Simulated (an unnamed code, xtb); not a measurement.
One start relaxed at several levels (xtb for GFN2-xTB, else the unnamed code in def2-TZVP with def2 ECPs; the unnamed code runs restricted): [NbF4]+ (intended: SMILES [F][Nb+]([F])([F])[F]), every atom displaced at random, sigma 0.20 A.

```xyz
5

Nb    -0.0473     0.0109     0.2027
F     -1.1988     0.4560    -1.1634
F      1.3071     1.1482    -0.4450
F      0.8754    -1.5987     0.1542
F     -0.9364    -0.0165     1.2515
```
Charge +1, spin multiplicity 1.

Bonds are judged by distance (1.2 times the sum of covalent radii, 1.32 for bridging hydrogen, 1.5 where pieces are held stiffly; atoms across a flat four-ring of two O, N, S or halogen bridges, and doubly bridged s-block atoms, are not joined).

```
level     first stationary point  lowering from it (kcal/mol)  final structure  point group  F–Nb bonds (Å)  lowest mode (cm⁻¹)  rough cost (core-s, shared machine)
--------  ----------------------  ---------------------------  ---------------  -----------  --------------  ------------------  -----------------------------------
GFN2-xTB                 minimum                          0.0       same bonds           Td           1.762                 158                                    -
PBE                      minimum                          0.0       same bonds           Td           1.805                 192                                  100
PBE0                     minimum                          0.0       same bonds           Td      (withheld)          (withheld)                                  200
```

Task: Estimate the withheld PBE0 entries.

Result: 
- PBE0, F–Nb bonds (Å): 1.784
- PBE0, lowest mode (cm⁻¹): 198
